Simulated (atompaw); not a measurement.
## PBE PAW (atompaw) dataset for Li, non-relativistic all-electron reference.

Input for atompaw 4.2.0.5:

```
Li 3
GGA-PBE loggrid 1500 logderivrange -2 5 176
2 2 0 0 0 0
2 0 1
2 1 0
0 0 0
c
v
v
1
3.00 2.85 2.05 2.35
y
0.4
n
y
4.85
n
custom rrkj gramschmidtortho sinc
2 0 troulliermartins
3.00
3.00
3.00
3.00
PWSCFOUT
UPFDX 0.0125d0 UPFXMIN -7.d0 UPFZMESH 3.d0
END
```

Command:

```bash
atompaw < Li.input > Li.log
```

The program printed (summary file):

```
Completed calculations for Li (AE)

 Exchange-correlation type: GGA, Perdew-Burke-Ernzerhof

 Radial integration grid is logarithmic
 r0 =   2.3230853E-03 h =   6.9692560E-03   n =      1500 rmax =   8.0000000E+01

 Non-relativistic calculation

 AEatom converged in  20 iterations
   nz     =   3.00
   delta  =       2.743310088888E-17

 All Electron Orbital energies:
  n  l      occupancy      energy
  1  0      2.0000000E+00 -3.8109136E+00
  2  0      1.0000000E+00 -2.1123356E-01
  2  1      0.0000000E+00 -8.0118585E-02

 Total energy
   Total                    :      -14.90274408462776

 ---
 Completed calculations for Li (SC)

 Exchange-correlation type: GGA, Perdew-Burke-Ernzerhof

 Radial integration grid is logarithmic
 r0 =   2.3230853E-03 h =   6.9692560E-03   n =      1500 rmax =   8.0000000E+01

 Non-relativistic calculation

 SCatom converged in   1 iterations
   nz     =   3.00
   delta  =       1.085692784477E-19

 Valence Electron Orbital energies:
  n  l      occupancy      energy
   2  0      1.0000000E+00 -2.1123356E-01
   2  1      0.0000000E+00 -8.0118585E-02

 Total energy
   Total                    :      -14.90274408462842
   Valence                  :       -3.69893422622629

 PAW parameters:
       lmax =            1
         rc =    3.0004496019213001
        irc =         1029
   rc_shape =    2.8574757893695564
    rc_vloc =    2.0586871461776757
    rc_core =    2.3504910837878472
   Vloc: Norm-conserving Troullier-Martins with l= 2;e=   0.0000E+00
   Projector type: RRKJ pseudization + Gram-Schmidt ortho.
   Sinc^2 compensation charge shape zeroed at   2.8575E+00

 Number of basis functions     4
 No.   n  nodes  l      Energy         Cp coeff         Occ
  1    2    1    0   -0.2112336E+00  0.1000000E+01  0.1000000E+01
  2  999    2    0    0.4000000E+00  0.1346683E-01  0.0000000E+00
  3    2    0    1   -0.8011858E-01  0.1000000E+01  0.0000000E+00
  4  999    1    1    0.4850000E+01 -0.8690069E+01  0.0000000E+00

 Eigenvalues of overlap operator (in the basis of projectors):
    1        2.62698913E-02
    2        3.83269787E-02
    3        4.13836437E+00
    4        2.05771065E+03

 Orbital leakage outside PAW augmentation regions
   orb  is_core?  %out_of_sphere
   1 0    T           0.01
   2 0    F          67.19
   2 1    F          79.62

 Summary of PAW energies
   Total valence energy     :     -3.69893422733971
   Smooth energy            :      0.08585319061286
   One center               :     -3.78478741795257
   Smooth kinetic           :      0.13977744072639
   Vloc energy              :     -0.05562246864254
   Smooth exch-corr         :     -0.24906845058666
   One-center xc            :     -3.32440768620378
```

The run took about 0.45 s on one core of a shared server CPU.
